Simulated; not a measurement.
`CO[BH][ZnH]` + HCl → `COBCl` + `[ZnH2]` at 500 K and 1 bar (cleavage of the B–Zn bond).

Computed with an electronic-structure code on PBE0-D4/def2-TZVP structures; ΔE is electronic, products minus reactants. CCSD(T)/CBS is the MP2 limit (def2-TZVPP, def2-QZVPP) plus CCSD(T) − MP2 in def2-TZVPP, frozen cores. This one scheme is used for every species. Scalar relativity is left out up to krypton. Each species was taken in one conformer, which may not be the lowest.

```csv
species,CCSD(T)/CBS energy (Eh),H − E (kJ/mol),S (J/(mol·K))
`CO[BH][ZnH]`,-1919.39909,200.4,378.3
HCl,-460.38127,32.5,201.9
`COBCl`,-600.27977,183.1,347.1
`[ZnH2]`,-1779.54550,48.1,221.7
```

H − E and S are ideal-gas, rigid-rotor, harmonic terms from PBE0-D4/def2-TZVP, for one conformer and one mirror image of each species. 1 Eh = 2625.50 kJ/mol, R = 8.31446 J/(mol·K).

Problem. By hand: ΔE, ΔH, ΔS and ΔG.

Solution. ΔE = (-600.27977) + (-1779.54550) − (-1919.39909) − (-460.38127) = -0.04491 Eh = -117.9 kJ/mol. Δ(H − E) = 183.1 + 48.1 − 200.4 − 32.5 = -1.7, so ΔH = -119.6 kJ/mol. ΔS = 347.1 + 221.7 − 378.3 − 201.9 = -11.4 J/(mol·K). ΔG = -119.6 − 500 × (-11.4)/1000 = -113.9 kJ/mol.

Problem. By hand: the equilibrium constant, and the temperature at which ΔG would vanish if ΔH and ΔS stayed fixed.

Solution. log₁₀ K = −ΔG/(RT ln 10) = 11.9. ΔG = 0 at ΔH/ΔS = 10491 K, far beyond where these terms or the molecules hold.

The number of gas molecules stays the same, so ΔS is small and ΔH decides. A doubt of 5 kJ/mol in ΔE shifts log₁₀ K by 0.5 here. Other conformers and mirror images would add mixing entropy, several J/(mol·K) or more a flexible species. These are equilibria of isolated gas molecules and say nothing of rates. Largest T1 diagnostic: 0.016 (customary marks: 0.02 for closed shells, 0.045 for open ones).

Wall times of runs on species here (2 to 9 atoms): CCSD(T)/def2-QZVPP single point, 0.95 s on 2 threads; PBE0-D4/def2-TZVPP single point (4 runs), 0.2 to 2.2 s each on 2 to 4 threads; PBE0-D4/def2-TZVP relaxation (4 runs), 0.65 to 32 s each on 2 to 4 threads; MP2/def2-QZVPP single point, 17 s on 2 threads; CCSD(T)/def2-TZVPP single point (2 runs), 0.25 to 38 s each on 2 threads; PBE0-D4/def2-TZVP vibrational analysis (4 runs), 1.5 to 85 s each on 2 to 4 threads. The processor was Arm Neoverse V2 (where recorded). Some hosts were shared with other jobs. The program was a development build.
